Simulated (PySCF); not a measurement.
Dipole response of Rn²⁺ (radon, charge +2)

[Xe] 4f14 5d10 6s2 6p4, high-spin 3P determinant. All numbers are calculated (PySCF 2.14, scalar relativity by spin-free X2C-1e, in aug-cc-pwCVTZ-DK3). Coupled (time-dependent) response in atomic units; α is the mean over directions.

```
method  mean α (bohr³)         α xx, yy, zz  C₆ (like pair)  S(−4)
   PBE           15.49  15.11, 16.26, 15.11           133.0  37.04
```

S(−4) is the Cauchy moment in α(ω) = α(0) + S(−4) ω² + …

Spin-orbit coupling is absent.

α(iu) at PBE:

```csv
u (hartree),α(iu) (bohr³)
0,15.49
0.0500,15.40
0.100,15.13
0.200,14.16
0.300,12.84
0.500,10.05
0.750,7.306
1.00,5.491
1.50,3.480
2.00,2.460
3.00,1.461
5.00,0.6983
```

For an ion, C₆ is the dispersion term alone; charge-induced terms of lower order in 1/R come first.

The components differ because the open shell of this determinant is not spherical; for a pure term their mean is the scalar polarisability.

Spin-orbit coupling is strong in this species (close to jj coupling), so the high-spin LS determinant is a model state, not a physical level.
